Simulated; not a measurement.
Results of a calculation; reference values are marked as such.
Ionisation ladder of antimony, from Sb XXIV to Sb XXX. Each ion is in the ground configuration listed by NIST, and IE = E(next ion) - E(this ion). Level of theory: Dirac Kohn-Sham, LDA (Slater exchange, Perdew-Wang correlation), spin-unpolarised, spherical densities, finite nucleus; open shells fill j = l - 1/2 first; Fermi nuclear charge, rms radius 4.6802 fm (a radial shooting solver on a logarithmic mesh with Libxc functionals).

species	configuration	E (hartree)	IE, Delta-SCF (eV)	-e(HOMO) (eV)	HOMO	IE, NIST (eV)	kind	error (eV)
Sb XXIV	[Ar] 3d10	-6236.82406	1214.9	1178.2	3d5/2	1214	theory	+0.9
Sb XXV	[Ar] 3d9	-6192.17774	1289.3	1251.9	3d5/2	1285	theory	+4.3
Sb XXVI	[Ar] 3d8	-6144.79503	1365.4	1327.1	3d5/2	1360	theory	+5.4
Sb XXVII	[Ar] 3d7	-6094.61837	1442.9	1403.9	3d5/2	1441	theory	+1.9
Sb XXVIII	[Ar] 3d6	-6041.59096	1522.0	1482.2	3d5/2	1518	theory	+4.0
Sb XXIX	[Ar] 3d5	-5985.65679	1602.6	1562.1	3d5/2	1606	theory	-3.4
Sb XXX	[Ar] 3d4	-5926.76062	1697.5	1655.8	3d3/2	1698	theory	-0.5

Reference values: NIST Atomic Spectra Database (exp. = measured, semi-emp. = semi-empirical, theory = theoretical value adopted there). The ionisation energy per charge of the ion left behind rises most, in proportion, at Sb XXX ([Ar] 3d4), from 55.264 to 56.583 eV. Spin polarisation and multiplet splitting are left out, so open shells lie too high by an amount that depends on their filling.

Beside tabulated values, note that spin-unpolarised runs miss the spin-polarisation part of the exchange energy of open shells.

Run times: 8 timed runs behind this took 0.08 to 3.7 s of wall time each (median 0.08 s), on one thread (processor not recorded).
